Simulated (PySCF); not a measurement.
Several orderings of computed values.

All species are isolated and taken at one optimised geometry (atoms past krypton carry core potentials, spin–orbit coupling is left out). Electronic properties by PySCF.

Dipoles, sizes and rotational constants follow the conformer. The torsions of the flexible species, by atom-mapped SMILES:
- `[CH3:1][CH2:2][NH:3][CH2:4][CH3:5]`: C1–C2–N3–C4 180°, C2–N3–C4–C5 180°
- `[CH3:1][CH2:2][O:3][SiH2:4][Cl:5]`: C1–C2–O3–Si4 173°, C2–O3–Si4–Cl5 -173°
- `[F:1][CH2:2][C@@H:3]1[CH2:4][O:5]1`: F1–C2–C3–C4 -92°
- `[CH3:1][B:2]([CH3:3])[BH:4][PH:5][SiH3:6]`: C1–B2–B4–P5 76°, B2–B4–P5–Si6 135°
- `[CH3:1][C@@H:2]([Cl:3])[SiH2:4][OH:5]`: C1–C2–Si4–O5 -173°, H–O5–Si4–C2 46°
- `[CH3:1][CH2:2][O:3][C@H:4]([CH3:5])[CH2:6][CH3:7]`: C1–C2–O3–C4 -176°, C2–O3–C4–C5 -79°, O3–C4–C6–C7 -60°
- `[CH3:1][O:2][c:3]1[cH:4][cH:5][n:6]([CH3:7])[cH:8]1`: C1–O2–C3–C4 180°

Problem. Rank by electronic spatial extent ⟨r²⟩ about the centre of nuclear charge, lowest first (wB97X-D/def2-SVPD at PBE0-D3(BJ)/def2-SVP geometries).
A. `FC[C@@H]1CO1`
B. `CCNCC`
C. `CB(C)BP[SiH3]`
D. `CCO[SiH2]Cl`
E. `C[O][GeH3]`

Solution. E (367 bohr²), A (420 bohr²), B (666 bohr²), D (1004 bohr²), C (1498 bohr²).

Problem. Give the two extremes of that set in Å².

Solution. `C[O][GeH3]`: 103 Å²; `CB(C)BP[SiH3]`: 419 Å².

Problem. Rank by lowest triplet excitation (Tamm–Dancoff), highest first (TDA wB97X-D/def2-SVPD at PBE0-D3(BJ)/def2-SVP geometries).
A. `[SiH2](OCC)Cl`
B. `[H][Sn]([H])([H])[N]=C=S`
C. `FC[C@@H]1CO1`
D. `N(CC)CC`
E. `CB(C)BP[SiH3]`
F. `C[O][GeH3]`

Solution. C (7.83 eV), A (7.12 eV), F (6.41 eV), D (6.21 eV), B (4.63 eV), E (3.75 eV).

Problem. By how much do the two ends of that ranking differ?

Solution. By 4.08 eV, between `FC[C@@H]1CO1` and `CB(C)BP[SiH3]`.

Problem. Rank by static isotropic polarisability, lowest first (wB97X-D/def2-SVPD at PBE0-D3(BJ)/def2-SVP geometries).
A. `ClB(Cl)I`
B. `CCO[SiH2]Cl`
C. `[GeH3][O]C`
D. `CB(C)BP[SiH3]`

Solution. C (49.0 au), B (68.9 au), A (75.9 au), D (113.5 au).

Problem. By how much do the two ends of that ranking differ?

Solution. By 64.5 au, between `CB(C)BP[SiH3]` and `C[O][GeH3]`.

Problem. Rank by HOMO–LUMO gap, highest first (wB97X-D/def2-SVPD at PBE0-D3(BJ)/def2-SVP geometries).
A. `CCNCC`
B. `CCO[SiH2]Cl`
C. `FC[C@@H]1CO1`
D. `CB(C)BP[SiH3]`
E. `[SnH3][N]=C=S`
F. `C[O][GeH3]`

Solution. C (12.71 eV), B (12.08 eV), F (11.52 eV), A (10.73 eV), E (9.75 eV), D (9.19 eV).

Problem. Rank by lowest singlet excitation, highest first (TDDFT wB97X-D/def2-SVPD at PBE0-D3(BJ)/def2-SVP geometries).
A. `CB(C)BP[SiH3]`
B. `IB(Cl)Cl`
C. `[SiH2](OCC)Cl`
D. `FC[C@@H]1CO1`
E. `S=C=[N][SnH3]`

Solution. D (8.24 eV), C (7.35 eV), E (5.11 eV), B (4.66 eV), A (4.52 eV).

Problem. Give the two extremes of that set as wavelengths.

Solution. `CB(C)BP[SiH3]`: 274 nm; `FC[C@@H]1CO1`: 150 nm.

Problem. Rank by smallest rotational constant, highest first (PBE0-D3(BJ)/def2-SVP).
A. `FC[C@@H]1CO1`
B. `C[O][GeH3]`
C. `Cl[C@@H]([SiH2]O)C`
D. `CCO[C@H](C)CC`
E. `[H][Sn]([H])([H])[N]=C=S`
F. `COC1=CN(C)C=C1`

Solution. B (3.768 GHz), A (2.925 GHz), C (1.582 GHz), D (1.213 GHz), F (1.115 GHz), E (0.765 GHz).

Problem. By how much do the two ends of that ranking differ?

Solution. By 3.003 GHz, between `C[O][GeH3]` and `[H][Sn]([H])([H])[N]=C=S`.

Wall time of the runs: TDDFT wB97X-D/def2-SVPD (7 runs, 4 to 17 atoms), 14 s to 2.2 min each; PBE0-D3(BJ)/def2-SVP geometry optimisation (6 runs, 7 to 21 atoms), 11 s to 6.3 min each. They ran on one thread of Arm Neoverse V1 or Intel Xeon 6975P-C (where recorded). The times give a sense of scale, and aren't a controlled comparison. Some hosts were shared with other jobs, which can slow a run.
